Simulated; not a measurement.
Reaction (ligand exchange at the Sn–I bond): `[CH3][SnH2][I]` + `N[SiH3]` → `[CH3][SnH2][NH][SiH3]` + HI

Computed with an electronic-structure code on PBE0-D4/def2-TZVP structures; ΔE is electronic, products minus reactants. CCSD(T)/CBS is the MP2 limit (def2-TZVPP, def2-QZVPP) plus CCSD(T) − MP2 in def2-TZVPP, frozen cores. This one scheme is used for every species. Functionals use def2-TZVPP. Elements past krypton have def2 core potentials. For I, Sn outer-core shells are correlated without core-valence functions, which leaves a few kJ/mol of doubt a bond. Each species was taken in one conformer, which may not be the lowest.

`[CH3][SnH2][I]`:

Cartesian coordinates in Å:
```
C 1.148 0.171 -0.310
Sn -0.813 -0.370 0.324
I -2.413 1.726 -0.226
H 1.467 1.062 0.230
H 1.841 -0.646 -0.106
H 1.136 0.380 -1.378
H -1.447 -1.697 -0.541
H -0.919 -0.627 2.007
```

`N[SiH3]`:

```xyz
7

N     0.736    0.725   -0.265
Si   -0.526   -0.361    0.165
H     1.122    0.697   -1.195
H     1.451    0.950    0.409
H    -1.567   -0.293   -0.893
H    -0.134   -1.796    0.310
H    -1.082    0.079    1.470
```

`[CH3][SnH2][NH][SiH3]`:

Z-matrix (Å, degrees):
```
C
Sn 1 2.132
H 1 1.090 2 109.6
H 1 1.090 2 109.3 3 119.5
H 1 1.090 2 110.6 3 -120.5
N 2 2.032 1 107.4 3 -61.0
H 2 1.710 1 113.2 3 54.3
H 2 1.713 1 111.2 3 179.8
Si 6 1.710 2 126.4 1 -60.0
H 6 1.009 2 114.7 1 129.1
H 9 1.492 6 113.0 2 127.5
H 9 1.493 6 114.1 2 -110.6
H 9 1.490 6 106.5 2 8.5
```

HI:

Cartesian coordinates in Å:
```
I -0.584 0.008 0.554
H 0.584 -0.008 -0.554
```

(1) Is it downhill or uphill in electronic energy at CCSD(T)/CBS, and by how much? (An estimate is asked.)

(2) What do these levels give: PBE-D4, BLYP-D4, PBE0-D4, ωB97X-V, HF/def2-TZVPP, SCS-MP2/def2-TZVPP? (Best estimate.)

(3) What do rigid-rotor, harmonic-oscillator terms from PBE0-D4/def2-TZVP frequencies (298.15 K, 1 bar) make of the CCSD(T)/CBS value? (Estimate.)

Largest T1 diagnostic among the species: 0.012.

## Answers

(1) The calculation gave: Uphill: ΔE = +111.1 kJ/mol.

(2) The calculation gave: PBE-D4 112.2, BLYP-D4 106.0, PBE0-D4 116.5, ωB97X-V 109.3, HF/def2-TZVPP 124.6, SCS-MP2/def2-TZVPP 104.1 kJ/mol.

(3) The program gave: ΔZPE = -13.6 kJ/mol, ΔH = +99.8 kJ/mol, ΔS = -9 J/(mol·K), ΔG = +102.4 kJ/mol. Modes under 50 cm⁻¹ make the entropy rough.

Leaving LDA and LC-ωPBE aside and taking each functional with its dispersion term where it has one, the values, not all of them listed here, spread over 14.0 kJ/mol, from B97M-V to r2SCAN0-D4. LDA lies −6.4 kJ/mol from PBE without D4. From PBE to PBE0 (25 % exact exchange), in def2-TZVPP and without D4, ΔE moves by +3.9 kJ/mol. In def2-TZVPP, CCSD(T) changes the Hartree–Fock value by −25.2 kJ/mol (the triples alone add −2.5 kJ/mol) and MP2 changes it by −17.4 kJ/mol.

Wall times of runs on species here (2 to 13 atoms): BLYP-D4/def2-TZVPP single point (4 runs), 0.3 to 2.8 s each; PBE0-D4/def2-TZVPP single point (4 runs), 0.35 to 4.1 s each; r2SCAN0-D4/def2-TZVPP single point (4 runs), 0.6 to 6 s each; PBE0-D4/def2-TZVP relaxation (4 runs), 2 to 98 s each; CCSD(T)/def2-QZVPP single point (2 runs), 2.6 to 49 s each; CCSD(T)/def2-TZVPP single point (4 runs), 0.8 s to 5.6 min each. They ran on 2 to 4 threads of Arm Neoverse V1 or Arm Neoverse V2 (where recorded). Some hosts were shared, so the times are rough. The program was a development build.
